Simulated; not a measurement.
`N[SiH](Cl)Br` + `C=N` → `C=N[SiH](N)Cl` + HBr at 600 K and 1 bar (ligand exchange at the Si–Br bond).

Gas-phase electronic energies from the program, PBE0-D4/def2-TZVP geometries. CCSD(T)/CBS is the MP2 limit (def2-TZVPP, def2-QZVPP) plus CCSD(T) − MP2 in def2-TZVPP, frozen cores. This one scheme is used for every species. For Br outer-core shells are correlated without core-valence functions, which leaves a few kJ/mol of doubt a bond. Scalar relativity is left out up to krypton. One conformer a species, not always the lowest.

```tsv
species	CCSD(T)/CBS energy (Eh)	H − E (kJ/mol)	S (J/(mol·K))
`N[SiH](Cl)Br`	-3378.82013	150.4	413.6
`C=N`	-94.52360	129.6	259.4
`C=N[SiH](N)Cl`	-899.40674	239.9	445.9
HBr	-2573.91920	33.5	219.1
```

H − E and S are ideal-gas, rigid-rotor, harmonic terms from PBE0-D4/def2-TZVP, for one conformer and one mirror image of each species. 1 Eh = 2625.50 kJ/mol, R = 8.31446 J/(mol·K).

Task: By hand: ΔE, ΔH, ΔS and ΔG.

Result: ΔE = (-899.40674) + (-2573.91920) − (-3378.82013) − (-94.52360) = 0.01779 Eh = 46.7 kJ/mol. Δ(H − E) = 239.9 + 33.5 − 150.4 − 129.6 = -6.6, so ΔH = 40.1 kJ/mol. ΔS = 445.9 + 219.1 − 413.6 − 259.4 = -8.0 J/(mol·K). ΔG = 40.1 − 600 × (-8.0)/1000 = 44.9 kJ/mol.

Task: By hand: the equilibrium constant, and the temperature at which ΔG would vanish if ΔH and ΔS stayed fixed.

Result: log₁₀ K = −ΔG/(RT ln 10) = -3.9. ΔH and −TΔS have one sign here, so there is no such temperature.

The number of gas molecules stays the same, so ΔS is small and ΔH decides. A doubt of 5 kJ/mol in ΔE shifts log₁₀ K by 0.4 here. Other conformers and mirror images would add mixing entropy, several J/(mol·K) or more a flexible species. These are equilibria of isolated gas molecules and say nothing of rates. Largest T1 diagnostic: 0.012 (customary marks: 0.02 for closed shells, 0.045 for open ones).

ΔS is within the doubt of such terms, so its sign, and with it that verdict, could turn.

Wall times of runs on species here (2 to 10 atoms): PBE0-D4/def2-TZVPP single point (4 runs), 0.5 to 2.9 s each on 2 to 4 threads; MP2/def2-QZVPP single point (2 runs), 15 to 20 s each on 4 threads; PBE0-D4/def2-TZVP relaxation (4 runs), 2.5 to 68 s each on 2 to 4 threads; PBE0-D4/def2-TZVP vibrational analysis (4 runs), 3.5 s to 2.2 min each on 2 to 4 threads. They ran on various AMD EPYC and Arm Neoverse processors (where recorded). Some hosts were shared, so the times are rough. The program was a development build.
